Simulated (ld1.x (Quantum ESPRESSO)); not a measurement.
# thorium: one change to a TM potential, before and after

* Element: thorium (Th)
* Generator: ld1.x (Quantum ESPRESSO) 7.5
* Type: norm-conserving Troullier–Martins (Kleinman–Bylander form)
* Functional: PBE
* Relativity: scalar-relativistic
* Frozen core: [Rn]
* Valence charge: 4
* Reference configuration: 5f0 6d2 7s2 7p0
* Partial waves: 7p (bound, empty): rc 3.45 bohr; 6d (bound): rc 3.15 bohr; 5f (bound, empty): rc 2.00 bohr; 7s (bound): rc 2.95 bohr
* Local potential: the s channel
* Core correction: none

All-electron outer shells of the reference configuration (PBE, scalar-relativistic, ld1.x):

```json
{"shell": "6s", "level (eV)": "-45.89", "outermost node (bohr)": "0.81", "outermost maximum (bohr)": "1.42"}
{"shell": "6p", "level (eV)": "-23.33", "outermost node (bohr)": "0.93", "outermost maximum (bohr)": "1.67"}
{"shell": "7s", "level (eV)": "-4.41", "outermost node (bohr)": "1.82", "outermost maximum (bohr)": "3.53"}
{"shell": "5f", "level (eV)": "-3.80", "outermost node (bohr)": "0.46", "outermost maximum (bohr)": "1.15"}
{"shell": "6d", "level (eV)": "-3.08", "outermost node (bohr)": "1.13", "outermost maximum (bohr)": "2.43"}
{"shell": "7p", "level (eV)": "-1.25", "outermost node (bohr)": "2.27", "outermost maximum (bohr)": "4.89"}
```

Change: all radii scaled by about 1.25 (s 3.68, p 4.30, d 3.94, f 2.50 bohr).

Cutoffs: the cutoffs (Ry, on a coarse ladder) from which the occupation-weighted sum of valence levels, in a spherical-Bessel basis at the reference potential, stays within 10 and 1 mRy of its value at 400 Ry; they do not see the model core or the augmentation charge, which bear on the density cutoff. Errors are all-electron minus pseudo energies relative to the spin-unpolarised reference configuration.

Q: What does the change do?

A: The potential gets softer (8 Ry and 18 Ry → 8 Ry and 10 Ry); of the 7 tests that both files solve, the error grows in 2 and shrinks in 3 by more than 15 % and 0.3 meV (median size 16.4 → 7.7 meV); neither file shows a bound ghost at the reference potential, the only one tested. A larger radius leaves more room for a smooth pseudo-wave, so fewer plane waves are needed.

```csv
quantity,base,changed
"cutoff, loose",8 Ry,8 Ry
"cutoff, tight",18 Ry,10 Ry
bound ghosts,none,none
"error for 5f0 6d2 7s1 7p0, meV [ΔE 6.89 eV]",+0.4,-3.4
"error for 5f0 6d2 7s0 7p0, meV [ΔE 19.07 eV]",+61,+49
"error for 5f0 6d1 7s0 7p0, meV [ΔE 37.89 eV]",+162,+182
"error for 5f0 6d2 7s1 7p1, meV [ΔE 3.26 eV]",+1.1,-5.6
"error for 5f0 6d2.5 7s1.5 7p0, meV [ΔE 0.69 eV]",+4.1,-0.6
"error for 5f0 6d2 7s0 7p1, meV [ΔE 10.90 eV]",+16,-7.7
"error for 5f1 6d2 7s0 7p0, meV [ΔE 7.96 eV]",+1004,+1112
```

Base: The cutoffs count occupied waves only; the empty 5f level needs 60 Ry at the loose tolerance. Changed file: The cutoffs count occupied waves only; the empty 5f level needs 45 Ry at the loose tolerance. These tests converged, but a pseudo level misses the all-electron one widely, so the file describes the atom poorly there or has found another state: 5f1 6d2 7s0 7p0: 5f by 1.2 eV (a node warning on the way).

Timing: two timed runs behind this took 2.3 s of wall time each, on one thread (processor not recorded).
